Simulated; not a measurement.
One change: `[OH][GeH2][CH2][GeH2][OH]` becomes `[OH][GeH2][CH2]Cl`.

PBE0-D4/def2-TZVP geometries, multiplicity 1. Each molecule was computed in one conformer, which needn't be the lowest.

Scalar relativity is left out up to krypton.

| property | `[OH][GeH2][CH2][GeH2][OH]` |
| --- | --- |
| size of the dipole moment (PBE/def2-TZVPP) / D | 3.08 |
| HOMO–LUMO gap (B3LYP/def2-TZVPP) / eV | 7.30 |
| HOMO energy (B3LYP/def2-TZVPP) / eV | -7.65 |
| HOMO–LUMO gap (PBE0/def2-TZVPP) / eV | 7.84 |
| size of the dipole moment (ωB97M-V/def2-TZVPP) / D | 3.32 |
| LUMO energy (PBE0/def2-TZVPP) / eV | -0.06 |

Q: What does the change do to each property? (Estimate.)

A: The calculation gave: 
```json
{"property": "size of the dipole moment (PBE/def2-TZVPP) / D", "`[OH][GeH2][CH2]Cl`": "1.53", "shift": "-1.55"}
{"property": "HOMO–LUMO gap (B3LYP/def2-TZVPP) / eV", "`[OH][GeH2][CH2]Cl`": "7.57", "shift": "0.27"}
{"property": "HOMO energy (B3LYP/def2-TZVPP) / eV", "`[OH][GeH2][CH2]Cl`": "-7.81", "shift": "-0.16"}
{"property": "HOMO–LUMO gap (PBE0/def2-TZVPP) / eV", "`[OH][GeH2][CH2]Cl`": "8.07", "shift": "0.23"}
{"property": "size of the dipole moment (ωB97M-V/def2-TZVPP) / D", "`[OH][GeH2][CH2]Cl`": "1.67", "shift": "-1.65"}
{"property": "LUMO energy (PBE0/def2-TZVPP) / eV", "`[OH][GeH2][CH2]Cl`": "0.04", "shift": "0.10"}
```

With PBE0 the HOMO falls by 0.14 eV and the LUMO rises by 0.10 eV, so the gap widens by about 0.24 eV. PBE moves the HOMO by -0.30 eV and ωB97M-V by -0.05 eV. Dipoles are sizes alone; their direction can turn.

B3LYP here is the variant with VWN-RPA as its local correlation; programs differ in this.

Positive LUMOs are unbound, so they and the gaps depend on the basis.

Wall times of runs on species here (9 to 13 atoms): PBE0-D4/def2-TZVPP single point (2 runs), 2.8 to 14 s each on 2 to 4 threads, plus one NVIDIA H100 GPU for one of the runs; B97M-V/def2-TZVPP single point, 10 s on 4 threads; PBE0-D4/def2-TZVP relaxation (2 runs), 61 s to 1.7 min each on 2 to 4 threads, plus one NVIDIA H100 GPU for one of the runs; PBE0-D4/def2-TZVP vibrational analysis, 2 min on 4 threads. They ran on AMD EPYC 7R13 or Arm Neoverse V1 (where recorded). Some hosts and some GPUs were shared, so the times are rough. The program was a development build.
